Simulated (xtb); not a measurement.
C$_{2}$H$_{6}$BO$_{2}$, charge +1, singlet, at a GFN2-xTB geometry (a state made from the parent by changing its charge).

The xtb input:
```
$ xtb mol.xyz --gfn 0 --chrg 1 --json

# file mol.xyz
11

C      2.57107882     0.39812957     0.27643580
O      1.18896091     0.12638107     0.27170572
B      0.00093507    -0.00662441     0.00002942
O     -1.17715504    -0.21001889    -0.27133430
C     -2.58048468    -0.33149444    -0.27673172
H      2.72426115     1.46650936     0.43936468
H      3.02888197    -0.17135893     1.08740417
H      3.00306109     0.09881213    -0.67998314
H     -2.91391717    -0.73034551     0.68278765
H     -3.02319774     0.65128439    -0.44876934
H     -2.86177643    -1.01248767    -1.08214696
```

Problem. What does this run give for the partial charges in atom order, HOMO-LUMO gap, total energy?

Solution. 
| Quantity | Result |
|---|---|
| partial charges in atom order | C1 -0.11, O2 -0.23, B3 0.36, O4 -0.23, C5 -0.11, H6 0.22, H7 0.23, H8 0.22, H9 0.22, H10 0.22, H11 0.23 |
| HOMO-LUMO gap | 6.12 eV |
| total energy | -13.7900 Eh |
